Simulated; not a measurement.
Geometry optimisation, DFT LDA, scalar-relativistic, plane waves, PAW.

The input (input.yaml):

```yaml
accuracy: low
crystal:
  lattice:
    - [8.598418, 0.0, 0.0]
    - [4.299209, 7.446449, 0.0]
    - [0.0, 0.0, 21.530869]
  atoms:
    - { symbol: Sr, position: [0.0, 0.0, 0.0464449] }
    - { symbol: Sr, position: [0.5, 0.0, 0.0464449] }
    - { symbol: Sr, position: [0.0, 0.5, 0.0464449] }
    - { symbol: Sr, position: [0.5, 0.5, 0.0464449] }
    - { symbol: Sr, position: [0.1666667, 0.1666667, 0.2094801] }
    - { symbol: Sr, position: [0.6666667, 0.1666667, 0.2094801] }
    - { symbol: Sr, position: [0.1666667, 0.6666667, 0.2094801] }
    - { symbol: Sr, position: [0.6666667, 0.6666667, 0.2094801] }
    - { symbol: Sr, position: [-0.1666667, 0.3333333, 0.3725154] }
    - { symbol: Sr, position: [0.3333333, 0.3333333, 0.3725154] }
    - { symbol: Sr, position: [-0.1666667, 0.8333333, 0.3725154] }
    - { symbol: Sr, position: [0.3333333, 0.8333333, 0.3725154] }
    - { symbol: Sr, position: [0.0, 0.0, 0.5355506] }
    - { symbol: Sr, position: [0.5, 0.0, 0.5355506] }
    - { symbol: Sr, position: [0.0, 0.5, 0.5355506] }
    - { symbol: Sr, position: [0.5, 0.5, 0.5355506] }
    - { symbol: O, position: [0.240607, 0.5024669, 0.614507] }
    - { symbol: O, position: [0.1226842, 0.6170741, 0.6609519] }
    - { symbol: H, position: [0.028346, 0.7087599, 0.6377294] }
basis:
  ecutwfc: 420.0
kpoints:
  mp_grid: { grid: [2, 2, 1] }
hamiltonian:
  xc: lda
scf:
  occupations: { method: fermi_dirac, width: 0.15 }
  lower_state_search: "off"
relax:
  f_tol: 0.08
  max_steps: 25
  adjacent_minimum: "off"
  constraints: [{ sites: [0, 1, 2, 3] }]
output:
  write_density: true
  write_potential: true
  elf: true
  volumetric_format: npy
```

Command:

```bash
$ dft run input.yaml --threads 4 --pin off --max-ram 10240MiB --backend cpu --events-out ev --progress --plain --runs-dir out
```

**Question.** Where does it end, and by what steps?

**Answer.** The run ended unconverged. Limits of this set-up: coarse k mesh, slab without dipole correction, a typed lattice constant that wasn't relaxed here, low accuracy level. After 24 steps the energy has fallen by 6.227 eV; O17 moved furthest, 3.73 Å. Parted: O17–O18 (1.41 → 3.41 Å). Joined: Sr12–O17 (6.18 → 2.65 Å), Sr13–O17 (4.08 → 2.29 Å).

```
step  energy less start (eV)  largest force component (eV/Å)  accepted
   0                  0.0000                           2.075       yes
   1                 -0.5734                           1.232       yes
   2                 -0.8324                           0.426       yes
   3                 -0.9740                           0.684       yes
   4                 -1.0849                           1.071       yes
   5                 -1.1666                           0.874       yes
   6                 -1.2548                           0.411       yes
   7                 -1.2924                           0.113       yes
   8                 -1.3026                           0.106       yes
   9                 -1.3147                           0.129       yes
  10                 -1.3634                           0.314       yes
  11                 -1.4837                           0.791       yes
  12                 -1.8948                           2.328       yes
  13                 -2.9374                           2.907       yes
  14                 -4.0386                           2.373       yes
  15                 -4.9495                           1.410       yes
  16                 -5.3469                           1.292       yes
  17                 -5.5322                           0.563       yes
  18                 -5.6386                           0.243       yes
  19                 -5.7066                           0.298       yes
  20                 -5.7573                           1.139       yes
  21                 -5.8565                           0.661       yes
  22                 -5.9661                           0.534       yes
  23                 -6.0849                           1.192       yes
  24                 -6.2267                           1.398       yes
```

```xyz
19
Lattice="8.5984 0.0000 0.0000 4.2992 7.4464 0.0000 0.0000 0.0000 21.5309" Properties=species:S:1:pos:R:3
Sr 0.000 0.000 1.000
Sr 4.299 0.000 1.000
Sr 2.150 3.723 1.000
Sr 6.449 3.723 1.000
Sr 2.138 1.204 4.314
Sr 6.458 1.236 4.266
Sr 4.284 4.944 4.281
Sr 8.569 4.958 4.312
Sr -0.001 2.464 7.663
Sr 4.318 2.418 7.606
Sr 2.127 6.215 7.600
Sr 6.202 6.039 7.862
Sr -0.001 -0.322 10.859
Sr 4.340 -0.015 10.878
Sr 2.550 3.930 10.713
Sr 6.195 3.853 10.859
O 4.618 5.123 9.785
O 3.144 4.398 12.778
H 3.180 4.612 13.753
```

Time of the run: 2.9 min on 4 threads of AMD EPYC 7B13 (Zen 3) (shared host), peak memory 2.7 GiB.
